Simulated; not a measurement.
Relaxations of different proposals for one formula. TeH2. Multiplicity 1 throughout.

Calculation: PBE-D3(BJ)/def2-TZVP with def2 ECPs, restricted as run.

```tsv
	start	first stationary point	final structure	point group	ΔE (kcal/mol)
A	bent 120	minimum	same bonds, bent, 90°	C2v	0.0
B	linear	saddle of order 2 (D∞h; linear; against the end: H–Te 1.60 against 1.67 Å; sorted bond angles differing by up to 90°)	same bonds, bent, 90°	C2v	0.0
C	bent 150	minimum	same bonds, bent, 90°	C2v	0.0
D	bent 90	minimum	same bonds, bent, 90°	C2v	0.0
```

A symmetric start tends to keep its symmetry and may stop on a saddle point; such points were followed down their imaginary modes. ΔE is the electronic energy of the final structure above the lowest one found. Bonds are judged by distance (1.2 times the sum of covalent radii, 1.32 for bridging hydrogen, 1.5 where pieces are held stiffly; atoms across a flat four-ring of two O, N, S or halogen bridges, and doubly bridged s-block atoms, are not joined). A few starts can't show that the lowest structure is among them.
